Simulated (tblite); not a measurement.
C8H12P2.
Atom-mapped SMILES: `[CH3:1][PH:2][C:3]#[C:4][PH:5][C:6]1=[CH:7][CH2:8][CH2:9][CH2:10]1` (hydrogens: H11, H12, H13 on C1; H14 on P2; H15 on P5; H16 on C7; H17, H18 on C8; H19, H20 on C9; H21, H22 on C10)

Computed with GFN2-xTB (tblite), gas phase: L-BFGS steps from a force-field or distance-geometry start until the largest atomic force falls under 0.01 eV/Å.

Step 16: E = -766.8693 eV
```
atom  x, y, z in Å  |  force x, y, z in eV/Å
C1      5.2117   -0.2729   -0.0102    0.070  -0.020   0.018
P2      3.7348   -1.1222   -0.7509   -0.024   0.064  -0.006
C3      2.4312   -0.1237   -0.1061   -0.104  -0.063  -0.120
C4      1.3903    0.4777    0.0730    0.034   0.121   0.043
P5      0.1214    1.7009    0.2091    0.038   0.027  -0.066
C6     -1.3826    0.7048   -0.0521   -0.003   0.027   0.001
C7     -1.9335    0.5552   -1.2544   -0.002   0.040   0.000
C8     -3.1949   -0.2498   -1.1995    0.034   0.011   0.112
C9     -3.5717   -0.1493    0.2881    0.075   0.014   0.031
C10    -2.2255    0.0371    1.0101   -0.024  -0.008  -0.041
H11     6.0893   -0.8364   -0.3245    0.057  -0.017   0.063
H12     5.1603   -0.2525    1.0744   -0.023  -0.012   0.085
H13     5.3234    0.7469   -0.3729   -0.154  -0.007  -0.120
H14     3.6588   -2.1184    0.2385   -0.015  -0.010   0.022
H15     0.0622    1.7001    1.6053   -0.013  -0.100   0.165
H16    -1.5283    0.9456   -2.1700    0.013  -0.028  -0.107
H17    -2.9695   -1.2832   -1.4784   -0.078  -0.028  -0.036
H18    -3.9756    0.1266   -1.8620    0.046  -0.021   0.024
H19    -4.1288   -1.0136    0.6512    0.042   0.058  -0.039
H20    -4.1746    0.7494    0.4368   -0.046  -0.070   0.016
H21    -1.7904   -0.9347    1.2687    0.030   0.085   0.040
H22    -2.3183    0.6319    1.9234    0.045  -0.062  -0.085
```

Step 17: E = -766.8746 eV
```
atom  x, y, z in Å  |  force x, y, z in eV/Å
C1      5.2059   -0.2718   -0.0104    0.079  -0.043   0.011
P2      3.7277   -1.1216   -0.7506    0.063  -0.002  -0.007
C3      2.4256   -0.1237   -0.1108   -0.072  -0.069  -0.099
C4      1.3861    0.4794    0.0668    0.053   0.085   0.064
P5      0.1248    1.7010    0.2148   -0.077   0.105   0.015
C6     -1.3794    0.7064   -0.0553    0.011   0.004  -0.036
C7     -1.9312    0.5538   -1.2571   -0.009   0.037  -0.009
C8     -3.1950   -0.2508   -1.1977    0.103   0.046   0.055
C9     -3.5652   -0.1505    0.2908    0.042   0.008  -0.042
C10    -2.2184    0.0380    1.0075   -0.063  -0.008  -0.037
H11     6.0852   -0.8348   -0.3215    0.041  -0.032   0.057
H12     5.1534   -0.2511    1.0739   -0.028  -0.006   0.096
H13     5.3219    0.7463   -0.3737   -0.166   0.027  -0.128
H14     3.6572   -2.1163    0.2434   -0.029   0.012  -0.006
H15     0.0580    1.6878    1.6158    0.007  -0.101   0.072
H16    -1.5257    0.9429   -2.1744   -0.012  -0.042  -0.076
H17    -2.9748   -1.2830   -1.4837   -0.059  -0.043  -0.016
H18    -3.9752    0.1281   -1.8591    0.031  -0.004   0.033
H19    -4.1245   -1.0125    0.6518    0.041   0.015  -0.007
H20    -4.1682    0.7467    0.4380   -0.064  -0.025   0.033
H21    -1.7853   -0.9311    1.2737    0.064   0.051   0.025
H22    -2.3132    0.6360    1.9153    0.045  -0.014   0.000
```

Step 18: E = -766.8796 eV
```
atom  x, y, z in Å  |  force x, y, z in eV/Å
C1      5.2026   -0.2712   -0.0098    0.051  -0.039   0.015
P2      3.7231   -1.1213   -0.7503    0.125  -0.067  -0.009
C3      2.4191   -0.1250   -0.1173   -0.034  -0.065  -0.073
C4      1.3836    0.4831    0.0625    0.056   0.063   0.072
P5      0.1264    1.7029    0.2206   -0.149   0.143   0.104
C6     -1.3766    0.7080   -0.0586    0.025  -0.008  -0.058
C7     -1.9291    0.5536   -1.2598    0.000   0.023  -0.024
C8     -3.1937   -0.2513   -1.1955    0.121   0.051  -0.029
C9     -3.5592   -0.1511    0.2927   -0.007   0.002  -0.088
C10    -2.2132    0.0387    1.0046   -0.053   0.008  -0.018
H11     6.0832   -0.8341   -0.3177    0.025  -0.033   0.053
H12     5.1471   -0.2499    1.0750   -0.023   0.008   0.072
H13     5.3170    0.7458   -0.3770   -0.157   0.024  -0.109
H14     3.6553   -2.1149    0.2474   -0.041   0.032  -0.031
H15     0.0545    1.6760    1.6268    0.020  -0.096  -0.027
H16    -1.5239    0.9397   -2.1799   -0.033  -0.050  -0.039
H17    -2.9808   -1.2834   -1.4883   -0.031  -0.038   0.009
H18    -3.9740    0.1290   -1.8557    0.015   0.017   0.037
H19    -4.1199   -1.0112    0.6519    0.035  -0.035   0.021
H20    -4.1641    0.7437    0.4399   -0.069   0.013   0.041
H21    -1.7798   -0.9268    1.2782    0.087   0.014   0.005
H22    -2.3080    0.6391    1.9079    0.038   0.034   0.074
```

**Question.** Estimate the geometry and energy of step 19. (The exact step hangs on the optimiser's Hessian estimate; all steps are aligned on step 18, rigid shifts and turns removed.)

**Answer.** E = -766.8862 eV, largest force 0.277 eV/Å
```
atom  x, y, z in Å  |  force x, y, z in eV/Å
C1      5.1993   -0.2707   -0.0083   -0.002  -0.014   0.023
P2      3.7195   -1.1222   -0.7502    0.153  -0.121  -0.012
C3      2.4098   -0.1281   -0.1276    0.006  -0.049  -0.043
C4      1.3816    0.4896    0.0584    0.053   0.057   0.069
P5      0.1259    1.7080    0.2300   -0.166   0.129   0.180
C6     -1.3726    0.7099   -0.0635    0.032  -0.013  -0.057
C7     -1.9262    0.5540   -1.2640    0.022  -0.004  -0.039
C8     -3.1902   -0.2514   -1.1935    0.088   0.030  -0.121
C9     -3.5518   -0.1519    0.2937   -0.062  -0.003  -0.101
C10    -2.2070    0.0399    1.0006   -0.011   0.033   0.018
H11     6.0817   -0.8339   -0.3117    0.006  -0.020   0.049
H12     5.1386   -0.2482    1.0776   -0.010   0.032   0.018
H13     5.3071    0.7454   -0.3835   -0.130  -0.009  -0.065
H14     3.6518   -2.1127    0.2520   -0.053   0.042  -0.049
H15     0.0503    1.6587    1.6411    0.029  -0.085  -0.122
H16    -1.5221    0.9345   -2.1880   -0.048  -0.050  -0.002
H17    -2.9893   -1.2846   -1.4940    0.014  -0.018   0.040
H18    -3.9720    0.1305   -1.8505   -0.005   0.047   0.026
H19    -4.1131   -1.0101    0.6523    0.029  -0.088   0.041
H20    -4.1602    0.7398    0.4432   -0.061   0.042   0.036
H21    -1.7710   -0.9208    1.2840    0.095  -0.018  -0.026
H22    -2.3005    0.6437    1.8995    0.023   0.081   0.136
```

The energy changes by -0.0066 eV. The first-order estimate −F·Δx gives -0.0089 eV and the mean of the old and new forces, exact on a quadratic surface, -0.0066 eV. The step makes an angle of 66° with the force vector and moves no atom by more than 0.023 Å.
